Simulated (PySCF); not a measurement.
Constitutional and geometric isomers with formula C3H7N. Gas-phase values, no solvent. One relaxed conformer stands for each flexible species; it need not be the lowest. Strings in code marks are SMILES.

Calculation: B3LYP-D3(BJ)/def2-TZVP // PBE0-D4/def2-TZVP (PySCF). All candidates: neutral, multiplicity 1. B3LYP has the VWN-RPA correlation part, as in Gaussian. Delta-SCF ions had no search for a lower state. Excitations are Tamm–Dancoff values on a coarser integration grid. The basis has no diffuse functions, so Rydberg states are missing or too high.

```json
{
 "T1 excitation (TDA)": "4.07 eV",
 "S1 excitation (TDA)": "5.36 eV",
 "vertical ionisation energy (Delta-SCF)": "7.92 eV"
}
```

### Question
Identify which member has these values.
A. `NC1CC1`
B. `C/C=C/N`
C. `C=CNC` (C–C–N–C torsion 152°)
D. `C/C=N\C`

### Answer
B, `C/C=C/N`. The others give `C=CNC` (C–C–N–C torsion 152°): 3.98 eV, 5.53 eV, 7.92 eV; `C/C=N\C`: 4.12 eV, 4.95 eV, 9.17 eV; `NC1CC1`: 6.09 eV, 6.44 eV, 9.24 eV
